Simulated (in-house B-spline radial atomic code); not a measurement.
Orbital energies and mean radii along the 10-electron series, configuration [He] 2s2 2p6. The effective charge is n√(-2ε), a non-relativistic measure. Computed with a radial B-spline atomic code at the basis-set limit: non-relativistic Hartree-Fock, average of the configuration, point nuclei.

This level leaves out relativity, spin-orbit splitting included, which matters for heavy ions.

```tsv
ion	Z	energy of 2p (Eh)	mean radius of 2p (bohr)	energy of 1s (Eh)	mean radius of 1s (bohr)	energy of 2s (Eh)	mean radius of 2s (bohr)	effective charge of 2p
Cm86+	96	-999.35	0.05454	-4381.34	0.015734	-1017.94	0.064716	89.414
Bk87+	97	-1021.84	0.053952	-4475.41	0.015571	-1040.63	0.064026	90.414
Cf88+	98	-1044.58	0.053375	-4570.48	0.015411	-1063.57	0.06335	91.415
Es89+	99	-1067.57	0.052812	-4666.55	0.015254	-1086.77	0.062688	92.415
Fm90+	100	-1090.81	0.052259	-4763.62	0.015101	-1110.21	0.062039	93.415
Md91+	101	-1114.3	0.051719	-4861.69	0.01495	-1133.9	0.061405	94.416
No92+	102	-1138.03	0.051189	-4960.77	0.014803	-1157.84	0.060782	95.416
Lr93+	103	-1162.02	0.05067	-5060.84	0.014658	-1182.03	0.060173	96.417
Rf94+	104	-1186.26	0.050162	-5161.91	0.014516	-1206.47	0.059575	97.417
Db95+	105	-1210.75	0.049663	-5263.98	0.014377	-1231.17	0.05899	98.417
```

(1) How does the screening of 2p change?

Answers

(1) Z less the effective charge goes from 6.59 at Z = 96 to 6.58 at Z = 105.

Timing: 10 timed runs behind this took 0.02 to 0.03 s of wall time each (median 0.03 s), on one thread (processor not recorded).
